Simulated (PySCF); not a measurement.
An unknown is described by computed data only.

Formula: C5H10O2.

| Quantity | Value |
| --- | --- |
| Rotational structure | rotational constants A, B, C: 5.640, 1.914, 1.590 GHz [PBE0-D3(BJ)/def2-TZVP] |
| Dipole | 2.97 D [PBE0/pcSseg-2] |
| 13C NMR | chemical shifts (computed TMS as zero) by class: 85.4 (1 C), 71.8 (1 C), 71.4 (1 C), 31.3 (1 C), 30.7 (1 C) ppm [GIAO PBE0/pcSseg-2] |
| NMR, other nuclei | isotropic shieldings of nuclei other than C and H, by class: 269 (1 O), 297 (1 O) ppm [GIAO PBE0/pcSseg-2] |
| 1H NMR | chemical shifts (computed TMS as zero) by class: 4.19 (1 H), 3.96 (1 H), 3.56 (1 H), 3.34 (1 H), 3.33 (1 H), 1.97 (1 H), 1.84 (1 H), 1.84 (1 H), 1.79 (1 H), 1.25 (1 H) ppm [GIAO PBE0/pcSseg-2] |

The electronic properties come from PySCF, for the isolated species, density fitting. Levels stand in brackets. Geometry: PBE0-D3(BJ)/def2-TZVP, one conformer, isolated molecule. NMR classes are plain means over equivalent atoms (diastereotopic ones count apart unless rotation or inversion swaps them), as if these changed places fast.

Question: What is the compound? Reason from the data.

Answer: Numbering: `[OH:1][CH2:2][C@@H:3]1[CH2:4][CH2:5][CH2:6][O:7]1`. Its formula, C5H10O2, gives 1 degree of unsaturation: 1 ring and 0 π bonds in the structure found. 5 carbons fall into 5 classes; from least to most shielded: ring sp3 carbon bound to oxygen [C3] (85.4 ppm), carbinol carbon (C–OH) [C2] (71.8 ppm), ring sp3 carbon bound to oxygen [C6] (71.4 ppm), ring CH2 carbon [C5] (31.3 ppm), ring CH2 carbon [C4] (30.7 ppm). Hydrogen classes from least to most shielded: 1 H on an sp3 carbon bound to oxygen, C3 (4.19 ppm), 1 H on an sp3 carbon bound to oxygen, C6 (3.96 ppm), 1 H on an sp3 carbon bound to oxygen, C6 (3.56 ppm), 1 H on a carbinol carbon (C–OH), C2 (3.34 ppm), 1 H on a carbinol carbon (C–OH), C2 (3.33 ppm), 1 H on a ring CH2 carbon, C4 (1.97 ppm), 1 H on a ring CH2 carbon, C5 (1.84 ppm), 1 H on a ring CH2 carbon, C5 (1.84 ppm), 1 H on an alcohol oxygen, O1 (1.79 ppm), 1 H on a ring CH2 carbon, C4 (1.25 ppm). The other shieldings belong to: 269 ppm, cyclic ether oxygen [O7]; 297 ppm, alcohol oxygen [O1]. The optimised geometry has point group C1 and is an asymmetric top. Structure: `OC[C@@H]1CCCO1` (tetrahydrofurfuryl alcohol). Computed isomers that give other values at the same levels: `CC(C)CC(=O)O` (13C chemical shifts (computed TMS as zero) by class: 183.4 (1 C), 44.3 (1 C), 28.0 (1 C), 24.3 (2 C) ppm); `CCCOC(C)=O` (rotational constant A: 6.933 GHz; this holds for the one conformer computed); `COC(=O)C(C)C` (rotational constant A: 4.822 GHz; this holds for the one conformer computed). The assignments are read from this structure; whether some other isomer fits the data as well wasn't checked. The mirror image fits equally.

Wall times with 17 atoms in the input: PBE0/pcSseg-2 NMR shielding (2 runs), 48 to 80 s each; PBE0-D3(BJ)/def2-TZVP geometry optimisation (3 runs), 1.8 to 10 min each. They ran on 2 threads of various AMD EPYC and Intel Xeon processors. Each time covers all that its run computed. The hosts were shared, so the times are rough.
